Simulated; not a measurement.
Input (RI-MP2/def2-QZVPPD):
A basis named .json is the Basis Set Exchange file of that set.

Input:
```yaml
crystal:
  periodic: [false, false, false]
  atoms:
    - {symbol: Cd, position_ang: [-0.00000000, -0.00000000, -1.07497705]}
    - {symbol: Br, position_ang: [0.00000000, 0.00000000, 1.47425425]}
basis:
  gaussian:
    orbitals: def2-QZVPPD.json
    fitting: {mean_field: def2-universal-jkfit, correlation: def2-QZVPPD-RIFIT.json}
total_charge: 1
magnetization: {spin_polarized: false}
correlation: {method: mp2, electrons: outside_noble_gas}
```

End of the output:

```
integrals: 0.16 GiB planned
521 factors; integrals over basis functions are off by at most 1.3e0 eV
566 factors; integrals over basis functions are off by at most 1.3e1 eV
mean field: 0.61 GiB planned
mean field evaluation 1: about -74530.7724 eV, gradient 3.7e1 eV
mean field evaluation 2: about -74533.0741 eV, gradient 3.1e1 eV
mean field evaluation 4: about -74534.4493 eV, gradient 1.0e0 eV
mean field evaluation 8: about -74534.4544 eV, gradient 9.9e-7 eV
mean field -74534.45437634 eV, -2739.0906770626 hartree, gradient 9.9e-7 eV, S^2 0.000000; 0 other end points of the search recorded, 0 dependent functions left out
18 core orbitals not correlated
reference -74534.45437634 eV, -2739.0906770626 hartree; 9, 9 occupied and 159, 159 virtual orbitals, 566 factors
second order -16.75102121 eV of doubles, -0.00000000 eV of singles
Total energy: -74551.20539755 eV, -2739.7062657380 hartree
```

This state (charge 1, singlet) is run at the relaxed geometry of the species with charge 0 and multiplicity 2.
